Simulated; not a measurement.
Values are calculated unless marked as measured or tabulated.
Ionisation of Fr46+, [Kr] 4d5, to Fr47+, [Kr] 4d4, under several functionals. Scalar-relativistic Kohn-Sham, spin-polarised, spherical densities, finite nucleus; open shells are filled with parallel spins first (spin-orbit coupling, left out, can overturn this in heavy ions); a radial shooting solver on a logarithmic mesh with Libxc functionals.

functional                                        E(Fr46+) (hartree)  Exc (hartree)  IE (eV)  -e(HOMO) (eV)  <r> HOMO (bohr)  IE error (eV)
SOGGA                                                    -22808.5063      -331.0909   2479.9         2447.7           0.3356          +29.9
LDA (Slater exchange, VWN5 correlation)                  -22801.9219      -324.5422   2479.8         2447.6           0.3355          +29.8
OLYP                                                     -22820.6536      -343.3442   2484.4         2452.2           0.3352          +34.4
LDA (Slater exchange, Perdew-Zunger correlation)         -22801.9092      -324.5297   2479.7         2447.5           0.3355          +29.7
PW91                                                     -22816.7853      -339.3197   2480.6         2448.5           0.3356          +30.6
RPBE                                                     -22815.9012      -338.4613   2480.5         2448.4           0.3356          +30.5
exchange-only LDA                                        -22796.7516      -319.3598   2477.2         2445.1           0.3356          +27.2
MS2 meta-GGA                                             -22815.1953      -336.7570   2481.3         2449.6           0.3357          +31.3
SCAN                                                     -22818.7064      -339.1732   2482.7         2451.1           0.3357          +32.7
r2SCAN                                                   -22818.0331      -338.3009   2483.1         2451.5           0.3358          +33.1
LDA (Slater exchange, Perdew-Wang correlation)           -22801.9049      -324.5252   2479.8         2447.6           0.3355          +29.8

NIST Atomic Spectra Database: 2450 eV (theoretical). Closest: exchange-only LDA. The Delta-SCF values span 7.14 eV, the total energies 23.90 hartree. The highest occupied level is 4d. Open shells are spherical and high-spin; term and fine-structure splittings are not resolved. Spin-orbit splitting is averaged out at the scalar-relativistic level.

Cost: 22 timed runs behind this needed 0.19 to 0.25 s of wall time each (median 0.22 s), on one thread (processor not recorded).
